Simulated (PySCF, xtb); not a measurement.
In(H)3(OMe2) (C2H9InO), SMILES COC.[InH3] (of its parts, which are bonded in the computed structure), neutral, multiplicity 1.

Harmonic wavenumbers (cm⁻¹) from GFN2-xTB in xtb 6.7.1 at its own minimum, in rising order: 23, 75, 118, 152, 212, 258, 328, 344, 420, 564, 644, 650, 934, 1067, 1116, 1125, 1147, 1216, 1396, 1402, 1449, 1456, 1467, 1475, 1512, 1627, 1643, 2920, 2923, 2931, 2934, 2986, 3005.

**Question.** What does B3LYP-D3(BJ)/def2-SVP in PySCF give at its own minimum? (An estimate is asked for; the answer gives what the named calculation found.)

**Answer.** 52, 78, 148, 176, 204, 252, 368, 369, 432, 604, 606, 635, 942, 1118, 1159, 1197, 1199, 1270, 1448, 1460, 1467, 1470, 1473, 1494, 1720, 1734, 1742, 3001, 3008, 3079, 3084, 3157, 3157. Paired by order, the mean absolute difference is 58 cm⁻¹ and the zero-point energies are 59.4 and 61.9 kcal/mol.
